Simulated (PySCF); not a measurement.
C₃H₁₁ClSi₂, SMILES [SiH3]C[Si](Cl)(C)C. Atoms are numbered in the order given.

```xyz
17

C     -1.4059    -1.5178     0.7053
Si    -0.7785     0.1275     0.0807
C     -2.1406     1.4043     0.0065
Cl    -0.0939    -0.1691    -1.8774
C      0.6783     0.7257     1.0951
Si     2.2936    -0.2170     0.8583
H     -2.2243    -1.8871     0.0688
H     -0.6051    -2.2723     0.7045
H     -1.7876    -1.4197     1.7344
H     -1.7705     2.3482    -0.4213
H     -2.5271     1.6119     1.0175
H     -2.9766     1.0506    -0.6160
H      0.8660     1.7896     0.8699
H      0.3893     0.6718     2.1601
H      2.9272     0.1316    -0.4460
H      2.0522    -1.6928     0.9008
H      3.2516     0.1228     1.9567
```

The structure is a stationary point at PBE0-D3(BJ)/def2-SVP. The structure was generated by enumeration, and PubChem lists no compound with its InChIKey, so it may never have been made. One conformer was computed; it need not be the lowest.

Computed with PBE/def2-TZVP in PySCF.

ESP charges are fitted to the potential on shells at 1.4 to 2.0 van der Waals radii. Atomic charges (e):

```
atom  meta-Löwdin      Löwdin  Mulliken  ESP fit
----  -----------  ----------  --------  -------
C1          -0.61       -0.43     -0.45    -0.75
Si2          0.95  (withheld)      0.37     0.79
C3          -0.61       -0.44     -0.44    -0.88
Cl4         -0.33  (withheld)     -0.26    -0.24
C5          -0.69  (withheld)     -0.36    -0.53
Si6          0.43  (withheld)      0.12     0.21
H7           0.14        0.14      0.14     0.19
H8           0.14        0.14      0.14     0.18
H9           0.13        0.13      0.13     0.20
H10          0.14        0.14      0.14     0.21
H11          0.13        0.13      0.13     0.22
H12          0.14        0.14      0.14     0.23
H13          0.14        0.16      0.14     0.17
H14          0.14        0.16      0.13     0.17
H15         -0.07       -0.03     -0.01    -0.05
H16         -0.09       -0.03     -0.03    -0.06
H17         -0.08       -0.03     -0.03    -0.07
```

Question: Some entries are withheld; supply them. (Estimate from the structure and the level; the computed values follow.)

Answer: 
- Si2, Löwdin: -0.09
- Cl4, Löwdin: 0.22
- C5, Löwdin: -0.50
- Si6, Löwdin: 0.21

Question: Give the Mayer and Wiberg (Löwdin basis) orders of the bonds. (Estimate from the structure and the level; the computed values follow.)

Answer: 
```json
[
 {"bond": "C1–Si2", "Mayer": "1.00", "Wiberg": "1.19"},
 {"bond": "Si2–C3", "Mayer": "1.00", "Wiberg": "1.19"},
 {"bond": "Si2–Cl4", "Mayer": "1.15", "Wiberg": "1.68"},
 {"bond": "Si2–C5", "Mayer": "0.97", "Wiberg": "1.13"},
 {"bond": "C5–Si6", "Mayer": "1.00", "Wiberg": "1.22"},
 {"bond": "C1–H7", "Mayer": "0.94", "Wiberg": "0.89"},
 {"bond": "C1–H8", "Mayer": "0.94", "Wiberg": "0.89"},
 {"bond": "C1–H9", "Mayer": "0.93", "Wiberg": "0.89"},
 {"bond": "C3–H10", "Mayer": "0.94", "Wiberg": "0.90"},
 {"bond": "C3–H11", "Mayer": "0.93", "Wiberg": "0.89"},
 {"bond": "C3–H12", "Mayer": "0.95", "Wiberg": "0.90"},
 {"bond": "C5–H13", "Mayer": "0.91", "Wiberg": "0.83"},
 {"bond": "C5–H14", "Mayer": "0.90", "Wiberg": "0.82"},
 {"bond": "Si6–H15", "Mayer": "0.95", "Wiberg": "0.95"},
 {"bond": "Si6–H16", "Mayer": "0.95", "Wiberg": "0.95"},
 {"bond": "Si6–H17", "Mayer": "0.94", "Wiberg": "0.95"}
]
```
